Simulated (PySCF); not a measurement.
PySCF input (CCSD(T)/cc-pVDZ):

```python
from pyscf import gto, scf, mp, cc as ccmod

mol = gto.M(
    atom='''
    C    -1.40547486    0.30099854    0.07374885
    S     0.21935365   -0.50422896   -0.16615706
    O     1.26866513    0.60802811    0.23096221
    H    -1.53048985    0.62032050    1.11720610
    H    -2.19873660   -0.41231802   -0.18333439
    H    -1.49690385    1.18944476   -0.56554948
    ''',
    basis='cc-pvdz',
    charge=-1,
    spin=0,
    verbose=4,
)

mf = scf.RHF(mol)
mf.conv_tol = 1e-10
mf.max_cycle = 100
mf.kernel()
mp2 = mp.MP2(mf, frozen=7).run()
cc = ccmod.CCSD(mf, frozen=7)
cc.max_cycle = 100
cc.kernel()
et = cc.ccsd_t()
print(f'E(CCSD(T)) = {cc.e_tot + et:.9f}')
```

End of the output:

```
Extra cycle  E= -511.934501759248  delta_E= -2.27e-13  |g|= 1.18e-06  |ddm|= 3.92e-06
converged SCF energy = -511.934501759248

******** <class 'pyscf.mp.mp2.RMP2'> ********
nocc = 10, nmo = 54
frozen orbitals 7
E(RMP2) = -512.401965847272  E_corr = -0.467464088024157
E(SCS-RMP2) = -512.39290192023  E_corr = -0.458400160981464
E_corr(same-spin) = -0.118334705362528
E_corr(oppo-spin) = -0.349129382661629

******** <class 'pyscf.cc.ccsd.CCSD'> ********
CC2 = 0
CCSD nocc = 10, nmo = 54
frozen orbitals 7
max_cycle = 100
direct = 0
conv_tol = 1e-07
conv_tol_normt = 1e-05
diis_space = 6
diis_start_cycle = 0
diis_start_energy_diff = 1e+09
Init t2, MP2 energy = -512.401965824418  E_corr(MP2) -0.467464065169843
Init E_corr(CCSD) = -0.467464065170462
cycle = 1  E_corr(CCSD) = -0.480922440235544  dE = -0.0134583751  norm(t1,t2) = 0.0648837
cycle = 2  E_corr(CCSD) = -0.494448996129872  dE = -0.0135265559  norm(t1,t2) = 0.0216824
cycle = 3  E_corr(CCSD) = -0.494954149773335  dE = -0.000505153643  norm(t1,t2) = 0.0158668
cycle = 4  E_corr(CCSD) = -0.49754585656035  dE = -0.00259170679  norm(t1,t2) = 0.00687611
cycle = 5  E_corr(CCSD) = -0.497725821563192  dE = -0.000179965003  norm(t1,t2) = 0.00290387
cycle = 6  E_corr(CCSD) = -0.497547925662952  dE = 0.0001778959  norm(t1,t2) = 0.0014538
cycle = 7  E_corr(CCSD) = -0.497489738329259  dE = 5.81873337e-05  norm(t1,t2) = 0.000341406
cycle = 8  E_corr(CCSD) = -0.497503343374023  dE = -1.36050448e-05  norm(t1,t2) = 0.000156728
cycle = 9  E_corr(CCSD) = -0.497511902743765  dE = -8.55936974e-06  norm(t1,t2) = 7.4433e-05
cycle = 10  E_corr(CCSD) = -0.497509999537213  dE = 1.90320655e-06  norm(t1,t2) = 3.05508e-05
cycle = 11  E_corr(CCSD) = -0.497510532876157  dE = -5.33338944e-07  norm(t1,t2) = 1.52124e-05
cycle = 12  E_corr(CCSD) = -0.497510231055495  dE = 3.01820662e-07  norm(t1,t2) = 7.40685e-06
cycle = 13  E_corr(CCSD) = -0.497510250764445  dE = -1.97089503e-08  norm(t1,t2) = 3.05955e-06
CCSD converged
E(CCSD) = -512.4320120100127  E_corr = -0.4975102507644454
CCSD(T) correction = -0.0139654683564775
E(CCSD(T)) = -512.445977478
```
